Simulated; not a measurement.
O, configuration [He] 2s2 2p4.

All-electron calculation, Dirac Kohn-Sham, PW91, spin-unpolarised, spherical densities, point nucleus; open shells are shared between the two j in proportion to 2j + 1. Program: a radial shooting solver on a logarithmic mesh with Libxc functionals.

Energy parts (eV):
total: -2042.352
kinetic: 2039.575
electron-nucleus: -4847.428
Hartree: 992.241
exchange-correlation: -226.741

Orbitals (lengths in bohr, moments of r in powers of bohr; r(max) is where P^2 peaks):
orbital     occ.  eigenvalue (eV)  r(max)
1s1/2          2        -515.0852  0.1291
2s1/2          2         -24.0062  0.8703
2p1/2    1.33333          -9.1349  0.8158
2p3/2    2.66667          -9.0981  0.8170

The highest occupied level is 2p3/2 at -9.098 eV. Summed over all electrons, <r^2> = 11.81 bohr^2, which gives a Langevin (diamagnetic) susceptibility term of -9.35 x 10^-6 cm^3/mol. For comparison, the ionisation energy in NIST's Atomic Spectra Database is 13.618 eV (measured). In exact Kohn-Sham theory the highest level is minus the ionisation energy, but local and semilocal functionals leave it too shallow, through self-interaction and a potential that decays too fast; potentials with the right tail come closer.

Beside tabulated values, note that spin-unpolarised runs miss the spin-polarisation part of the exchange energy of open shells.

Run time: the run behind this took 0.06 s (wall time) on one thread (processor not recorded).
